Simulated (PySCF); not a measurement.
Spectrum to structure. Method used: TDDFT PBE0/def2-SVPD, vertical, gas phase, core orbitals frozen in the response (PySCF). Geometries: PBE0-D3(BJ)/def2-SVP, one conformer each.

| state | E (eV) | f |
| --- | --- | --- |
| S1 | 5.07 | 0.0014 |
| S2 | 5.51 | 0.0034 |
| S3 | 5.82 | 0.032 |
| S4 | 5.85 | 0.0082 |
| S5 | 5.97 | 0.0010 |
| S6 | 6.00 | 0.035 |
| S7 | 6.12 | 0.085 |
| S8 | 6.24 | 0.0078 |
| S9 | 6.43 | 0.056 |
| S10 | 6.44 | 0.055 |

Orbital energies (eV): HOMO-3 -9.50, HOMO-2 -9.13, HOMO-1 -6.76, HOMO -5.83, LUMO 0.29, LUMO+1 0.57, LUMO+2 0.70.

Question: Which structure fits? All have the formula C7H13NSi.
A. `C=C([SiH2]/N=C/C)C1CC1`
B. `C=C1CC/C1=C\C[SiH2]N`
C. `C=C([SiH2]/N=C\C)C1CC1`
D. `CCC1=CN([SiH3])C(C)=C1`
E. `C#C[C@@H]1C[Si@@H](N)C[C@H]1C`

Answer: D. Its S1 lies at 5.07 eV; the nearest of the others has S1 at 4.66 eV. S1 is HOMO→LUMO (99%). Löwdin shares by element: HOMO carbon 76% or more (atoms not listed hold the other 24%); LUMO silicon 38%, hydrogen 30% or more (atoms not listed hold the other 32%). At the same level the other candidates give, for their lowest levels:
- `C=C([SiH2]/N=C/C)C1CC1`: 4.38 eV (f 0.000); 5.40 eV (f 0.002); 5.89 eV (f 0.001); 6.34 eV (f 0.146); 6.45 eV (f 0.145); T1 3.76 eV; HOMO -6.90, LUMO -0.60 eV
- `C=C([SiH2]/N=C\C)C1CC1`: 4.17 eV (f 0.000); 5.32 eV (f 0.010); 5.70 eV (f 0.003); 6.27 eV (f 0.154); 6.35 eV (f 0.069); T1 3.59 eV; HOMO -6.82, LUMO -0.64 eV
- `C=C1CC/C1=C\C[SiH2]N`: 4.66 eV (f 0.422); 5.48 eV (f 0.037); 5.66 eV (f 0.009); 6.05 eV (f 0.011); 6.25 eV (f 0.005); T1 2.71 eV; HOMO -6.12, LUMO -1.04 eV
- `C#C[C@@H]1C[Si@@H](N)C[C@H]1C`: 6.38 eV (f 0.023); 6.49 eV (f 0.001); 6.71 eV (f 0.009); 6.74 eV (f 0.002); 7.03 eV (f 0.012); T1 5.24 eV; HOMO -7.25, LUMO 0.43 eV

The values belong to the conformer `[CH3:1][CH2:2][c:3]1[cH:4][c:5]([CH3:6])[n:7]([SiH3:8])[cH:9]1`: C1–C2–C3–C4 -68°.
Triplets come from the Tamm–Dancoff approximation.

Timing: 5 timed runs behind this (TDDFT PBE0/def2-SVPD; inputs of 22 atoms) took 3.4 to 11 min of wall time each (median 7.8 min), on one thread of various Arm Neoverse processors. The hosts were shared with other jobs.
